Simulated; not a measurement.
C2H7BFN, SMILES N(C)B(C)F.

Geometry optimised at B3LYP-D3(BJ)/def2-SVP. This is a generated structure with no PubChem entry under its InChIKey; it may be hypothetical. The values are those of a single conformer.

Two levels are set side by side: PBE/def2-SVPD and CAM-B3LYP/def2-SVPD. Energy differences of separate SCF runs at the same geometry; the states with an electron removed or added have multiplicity 2 and 2. Differences are taken from unrounded values.

```
quantity                            PBE
---------------------------------  ----
vertical ionisation energy (eV)    9.67
vertical singlet–triplet gap (eV)  6.21
```

These are the PBE values. What does CAM-B3LYP give? (An estimate is asked for; the answer gives what the named calculation found.)


```
quantity                           CAM-B3LYP  PBE minus CAM-B3LYP
---------------------------------  ---------  -------------------
vertical ionisation energy (eV)         9.95                -0.27
vertical singlet–triplet gap (eV)       6.65                -0.44
```
